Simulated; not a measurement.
Values are calculated unless marked as measured or tabulated.
Ag II, 46 electrons, occupied as [Kr] 4d10. Code: a radial shooting solver on a logarithmic mesh with Libxc functionals. Model: scalar-relativistic Kohn-Sham, PBEsol, spin-unpolarised, spherical densities, finite nucleus; Fermi nuclear charge, rms radius 4.5454 fm.

Local quantities along the radius. ELF = 1/(1 + alpha^2) is the electron localisation function; alpha = (tau - tau_W)/tau_unif compares the Pauli kinetic energy density with that of the uniform gas; r v_xc is r times the local exchange-correlation potential (hartree bohr); s = |grad rho|/(2 (3 pi^2)^(1/3) rho^(4/3)) is the reduced gradient; -r V(r) is the screened charge that the Kohn-Sham potential presents (atomic units). tau is taken from the large components.

| r (bohr) | ELF | alpha | r v_xc | s | -r V(r) |
|---|---|---|---|---|---|
| 0.001069 | 0.999 | 0.02267 | -0.07607 | 0.7278 | 46.78 |
| 0.001437 | 0.999 | 0.02258 | -0.08888 | 0.6416 | 46.70 |
| 0.001932 | 0.999 | 0.02313 | -0.1068 | 0.5799 | 46.58 |
| 0.002597 | 0.999 | 0.02449 | -0.1308 | 0.5380 | 46.42 |
| 0.00352 | 0.999 | 0.02711 | -0.1627 | 0.5118 | 46.21 |
| 0.004733 | 0.999 | 0.03148 | -0.2018 | 0.5007 | 45.93 |
| 0.006363 | 0.998 | 0.03893 | -0.2490 | 0.5032 | 45.55 |
| 0.008555 | 0.997 | 0.05216 | -0.3039 | 0.5199 | 45.05 |
| 0.0115 | 0.994 | 0.07747 | -0.3639 | 0.5529 | 44.40 |
| 0.01546 | 0.983 | 0.1309 | -0.4240 | 0.6048 | 43.55 |
| 0.02079 | 0.938 | 0.2568 | -0.4759 | 0.6735 | 42.47 |
| 0.02818 | 0.746 | 0.5830 | -0.5123 | 0.7320 | 41.07 |
| 0.03788 | 0.410 | 1.200 | -0.5336 | 0.6709 | 39.37 |
| 0.05093 | 0.325 | 1.442 | -0.5816 | 0.4248 | 37.31 |
| 0.06848 | 0.555 | 0.8957 | -0.7106 | 0.2842 | 34.89 |
| 0.09207 | 0.753 | 0.5728 | -0.8396 | 0.3636 | 32.04 |
| 0.1238 | 0.666 | 0.7078 | -0.8887 | 0.5131 | 28.79 |
| 0.1664 | 0.337 | 1.403 | -0.8687 | 0.4784 | 25.18 |
| 0.2255 | 0.448 | 1.111 | -0.9988 | 0.2202 | 21.30 |
| 0.3032 | 0.748 | 0.5811 | -1.173 | 0.3240 | 17.50 |
| 0.4077 | 0.689 | 0.6726 | -1.142 | 0.6150 | 13.91 |
| 0.5481 | 0.211 | 1.936 | -0.9271 | 0.6865 | 10.62 |
| 0.737 | 0.460 | 1.084 | -1.058 | 0.2187 | 7.815 |
| 0.9908 | 0.761 | 0.5597 | -1.203 | 0.3995 | 5.347 |
| 1.332 | 0.638 | 0.7534 | -1.135 | 0.6820 | 3.508 |
| 1.805 | 0.344 | 1.382 | -0.9346 | 1.043 | 2.393 |
| 2.427 | 0.125 | 2.641 | -0.7024 | 1.648 | 1.819 |
| 3.263 | 0.027 | 5.955 | -0.4704 | 3.063 | 1.490 |
| 4.388 | 0.003 | 19.35 | -0.3404 | 7.100 | 1.342 |
| 5.899 | 0.000 | 108.6 | -0.1700 | 22.17 | 1.170 |

On this mesh the ELF has minima near r = 0.044, 0.19, 0.55 bohr, which separate the shells, and maxima near 0.092 (0.75), 0.35 (0.77), 0.99 (0.76).

Time and hardware: the calculation behind this took 0.1 s (wall time) on one thread (processor not recorded).
